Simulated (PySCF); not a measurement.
The aim was a calculation of CHOS, charge +1, singlet, at a GFN2-xTB geometry with PySCF with PBE/pcseg-1.

PySCF was given this input:
```python
from pyscf import gto, scf, dft

mol = gto.Mole()
mol.atom = '''
O    -1.55944818   -0.23917576    0.38088567
C    -0.38452733   -0.02032705    0.12187927
S     1.05737168    0.10896489   -0.29674929
H    -2,13519739    0.29193014    0.96962766
'''
mol.basis = 'pcseg-1'
mol.charge = 1
mol.spin = 0
mol.verbose = 3
mol.build()

mf = dft.RKS(mol)
mf.xc = 'pbe'
mf.kernel()
```

What the program printed (banner, timings and long lists left out):

```
SCF not converged.
SCF energy = -511.158626829078
```

Problem. Find the mistake and give the fix.

Solution. A coordinate of atom 4 has a decimal comma. The run doesn't converge: `SCF not converged.`. Mend: use a decimal point.
```diff
 mol.atom = '''
-O    -1.55944818   -0.23917576    0.38088567
-C    -0.38452733   -0.02032705    0.12187927
-S     1.05737168    0.10896489   -0.29674929
-H    -2,13519739    0.29193014    0.96962766
+    O    -1.559448   -0.239176    0.380886
+    C    -0.384527   -0.020327    0.121879
+    S     1.057372    0.108965   -0.296749
+    H    -2.135197    0.291930    0.969628
 '''
```
The mended run converges to -511.45164 Eh.
